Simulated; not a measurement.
The numbers below are computed, except where a source is named.
Rb III, configuration [Ar] 3d9 4s2 4p5 5s1 (not the ground configuration).

Level of theory: Dirac Kohn-Sham, BLYP, spin-unpolarised, spherical densities, point nucleus; open shells are shared between the two j in proportion to 2j + 1 (a radial shooting solver on a logarithmic mesh with Libxc functionals).

Energy parts (hartree):
| part | energy |
|---|---|
| total | -2976.34509 |
| kinetic | 3061.69366 |
| electron-nucleus | -7137.77774 |
| Hartree | 1199.34218 |
| exchange-correlation | -99.60319 |

Orbitals (lengths in bohr, moments of r in powers of bohr; <r^-3> diverges for s and p1/2):
1s1/2: occ. 2; eigenvalue (hartree) -554.0901; <r^2> 0.002187
2s1/2: occ. 2; eigenvalue (hartree) -75.53009; <r^2> 0.03722
2p1/2: occ. 2; eigenvalue (hartree) -68.67600; <r^2> 0.02844
2p3/2: occ. 4; eigenvalue (hartree) -66.44108; <r^-3> 1566; <r^2> 0.02986
3s1/2: occ. 2; eigenvalue (hartree) -12.47539; <r^2> 0.2942
3p1/2: occ. 2; eigenvalue (hartree) -10.02052; <r^2> 0.2988
3p3/2: occ. 4; eigenvalue (hartree) -9.67588; <r^-3> 244.1; <r^2> 0.3106
3d3/2: occ. 3.6; eigenvalue (hartree) -5.39026; <r^-3> 33.19; <r^2> 0.3150
3d5/2: occ. 5.4; eigenvalue (hartree) -5.33037; <r^-3> 32.00; <r^2> 0.3192
4s1/2: occ. 2; eigenvalue (hartree) -2.16388; <r^2> 2.083
4p1/2: occ. 1.66667; eigenvalue (hartree) -1.53327; <r^2> 2.619
4p3/2: occ. 3.33333; eigenvalue (hartree) -1.49002; <r^-3> 30.75; <r^2> 2.717
4d3/2: occ. 0; eigenvalue (hartree) -0.62566; <r^-3> 2.143; <r^2> 5.823
4d5/2: occ. 0; eigenvalue (hartree) -0.62190; <r^-3> 2.065; <r^2> 5.887
5s1/2: occ. 1; eigenvalue (hartree) -0.57717; <r^2> 12.95
5p1/2: occ. 0; eigenvalue (hartree) -0.43574; <r^2> 17.74
5p3/2: occ. 0; eigenvalue (hartree) -0.42902; <r^-3> 4.811; <r^2> 18.21

The highest occupied level is 5s1/2 at -15.706 eV. The configuration is held as typed, so some empty levels lie below it. Summed over all electrons, <r^2> = 36.08 bohr^2, which gives a Langevin (diamagnetic) susceptibility term of -28.6 x 10^-6 cm^3/mol.

The calculation behind this took 0.1 s of wall time on one thread (processor not recorded).
